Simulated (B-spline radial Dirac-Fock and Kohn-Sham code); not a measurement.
Method: relativistic Hartree-Fock (Dirac-Fock) wave functions, averaged over the configuration. Computed with an atomic code on a B-spline grid.

**Question.** This computed X-ray form factor belongs to an atom or ion in its tabulated ground configuration. Which?

| sin θ/λ (Å⁻¹) | f₀ |
| --- | --- |
| 0.15 | 2.999 |
| 0.3 | 2.997 |
| 0.35 | 2.997 |
| 0.6 | 2.990 |
| 0.8 | 2.982 |
| 0.9 | 2.977 |
| 1.2 | 2.960 |
| 1.4 | 2.946 |
| 2 | 2.892 |

**Answer.** Pu⁹¹⁺, with 3 electrons in [He] 2s1. f₀ tends to the number of electrons as s goes to zero, which the first rows give only roughly, and the rate of fall reflects the nuclear charge, 94.

**Question.** This computed X-ray form factor belongs to an atom or ion in its tabulated ground configuration. Which?

```
sin θ/λ (Å⁻¹)      f₀
         0.08  47.160
         0.14  45.540
         0.23  42.013
         0.27  40.211
         0.45  32.100
         0.54  28.614
         0.89  19.811
         1.05  17.597
         1.25  15.486
```

**Answer.** Ba⁸⁺, with 48 electrons in [Kr] 4d10 5s2. f₀ tends to the number of electrons as s goes to zero, which the first rows give only roughly, and the rate of fall reflects the nuclear charge, 56.

**Question.** This computed X-ray form factor belongs to an atom or ion in its tabulated ground configuration. Which?

```
sin θ/λ (Å⁻¹)      f₀
          0.3  21.913
         0.45  20.658
          0.7  17.908
          0.9  15.479
          1.1  13.154
          1.6   8.784
            2   6.865
          2.5   5.604
          3.5   4.057
```

**Answer.** Cd²⁵⁺, with 23 electrons in [Ar] 3d5. f₀ tends to the number of electrons as s goes to zero, which the first rows give only roughly, and the rate of fall reflects the nuclear charge, 48.

**Question.** This computed X-ray form factor belongs to an atom or ion in its tabulated ground configuration. Which?

| sin θ/λ (Å⁻¹) | f₀ |
| --- | --- |
| 0.05 | 38.900 |
| 0.35 | 34.617 |
| 0.45 | 32.251 |
| 0.6 | 28.484 |
| 2 | 10.632 |
| 2.5 | 7.777 |
| 4 | 4.615 |
| 5 | 3.661 |
| 6 | 2.799 |

**Answer.** Pm²²⁺, with 39 electrons in [Kr] 4d3. f₀ tends to the number of electrons as s goes to zero, which the first rows give only roughly, and the rate of fall reflects the nuclear charge, 61.
